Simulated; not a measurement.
All-electron atom: Ra4+ in [Hg] 6p4 (the NIST ground configuration).

Method: Dirac Kohn-Sham, LDA (Slater exchange, Perdew-Wang correlation), spin-unpolarised, spherical densities, point nucleus; open shells fill j = l - 1/2 first; computed with a radial shooting solver on a logarithmic mesh with Libxc functionals.

Energy parts (hartree):
total: -25034.0428
kinetic: 30022.5848
electron-nucleus: -63963.3415
Hartree: 9334.2564
exchange-correlation: -427.5425

Orbitals (lengths in bohr, moments of r in powers of bohr):
orbital  occ.  eigenvalue (hartree)      <r^2>
1s1/2       2             -3821.283  0.0002961
2s1/2       2             -702.6942   0.004397
2p1/2       2             -676.6984   0.003057
2p3/2       4             -563.7491   0.004228
3s1/2       2             -175.2812    0.02845
3p1/2       2             -163.4841    0.02567
3p3/2       4             -137.7765    0.03187
3d3/2       4             -118.7723    0.02406
3d5/2       6             -113.4399    0.02572
4s1/2       2             -43.99120     0.1336
4p1/2       2             -38.75841     0.1341
4p3/2       4             -32.20349     0.1631
4d3/2       4             -23.77572     0.1649
4d5/2       6             -22.55843     0.1744
4f5/2       6             -11.51423     0.1748
4f7/2       8             -11.21148     0.1799
5s1/2       2             -10.23102     0.5984
5p1/2       2              -8.27999     0.6610
5p3/2       4              -6.82869     0.8088
5d3/2       4              -3.99937      1.082
5d5/2       6              -3.79250      1.151
6s1/2       2              -2.56545      2.939
6p1/2       2              -2.01540      3.638
6p3/2       2              -1.76654      4.435

The highest occupied level is 6p3/2 at -48.070 eV. The density falls to 0.001 e/bohr^3 at r = 3.53 bohr. For comparison, the ionisation energy in NIST's Atomic Spectra Database is 53 eV (theoretical). In exact Kohn-Sham theory the highest level is minus the ionisation energy, but local and semilocal functionals leave it too shallow, through self-interaction and a potential that decays too fast; potentials with the right tail come closer. Summed over all electrons, <r^2> = 44.91 bohr^2, which gives a Langevin (diamagnetic) susceptibility term of -35.6 x 10^-6 cm^3/mol.

Beside tabulated values, note that spin-unpolarised runs miss the spin-polarisation part of the exchange energy of open shells.

Cost: the calculation behind this needed 0.2 s of wall time on one thread (processor not recorded).
